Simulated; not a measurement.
A nudged elastic band was laid between two geometries of C₂H₃OSi (7 atoms, charge -1, multiplicity 1).

Level of theory: RKS PBE/def2-SVP.

```
movable images  : 7
climbing image  : yes
spring          : 5.0 eV/Å²
optimiser       : quadratic models (default)
start path      : through a guess of the saddle point
force threshold : 0.03 eV/Å
iteration limit : 60
end points      : relaxed
```

Image 0:

```xyz
7
Properties=species:S:1:pos:R:3
O -1.641 0.122 -1.386
C -1.026 0.520 -0.384
C 0.195 0.023 0.205
Si 1.164 -1.384 -0.424
H -1.465 1.420 0.188
H 0.496 0.597 1.107
H 2.277 -1.298 0.694
```

Image 8:

```xyz
7
Properties=species:S:1:pos:R:3
O -1.387 0.532 -1.030
C -0.888 0.769 0.245
C 0.397 0.191 0.397
Si 0.946 -1.390 -0.372
H -2.309 0.835 -0.968
H 0.946 0.576 1.284
H 2.296 -1.513 0.444
```

(1) Which bonds break or form, and what moves?

(2) Give the energies along the band, and the barrier.

(3) What is the geometry of the highest image?

Results:

(1) Bonds broken: C2–H5. Bonds formed: O1–H5.

(2) The forces met the threshold. The highest image is number 5 of 0 to 8, 75.1 kcal/mol above the first end and 19.8 kcal/mol above the last; the last end lies 55.3 kcal/mol above the first. Neighbouring images differ by up to 1.5 eV, so the band resolves the path poorly. A vibrational analysis at the climbing image gives one clearly imaginary mode, 1641i cm⁻¹: a first-order saddle point. The orbitals stay closed-shell, which can raise the energy where a bond breaks towards radicals; this wasn't checked here. Limits of this set-up: an anion without diffuse functions, the dipole of an ion depends on the origin.

| image | path coordinate (Å) | energy (kcal/mol) | C2–H5 (Å) | O1–H5 (Å) |
| --- | --- | --- | --- | --- |
| 0 | 0.00 | 0.0 | 1.15 | 2.05 |
| 1 | 0.30 | 0.9 | 1.15 | 2.04 |
| 2 | 0.60 | 5.4 | 1.15 | 1.97 |
| 3 | 0.90 | 21.7 | 1.13 | 1.76 |
| 4 | 1.20 | 55.3 | 1.15 | 1.47 |
| 5 | 1.50 | 75.1 | 1.28 | 1.16 |
| 6 | 1.78 | 65.7 | 1.52 | 1.00 |
| 7 | 2.06 | 57.0 | 1.76 | 0.97 |
| 8 | 2.34 | 55.3 | 1.87 | 0.97 |

(3) 
```xyz
7
Properties=species:S:1:pos:R:3
O -1.482 0.399 -1.246
C -0.910 0.689 -0.021
C 0.339 0.133 0.343
Si 1.021 -1.407 -0.395
H -2.049 1.060 -0.473
H 0.782 0.578 1.258
H 2.299 -1.451 0.534
```

Run time: 2.3 min on 1 thread of Arm Neoverse V2, on a shared host, peak memory 0.15 GiB.
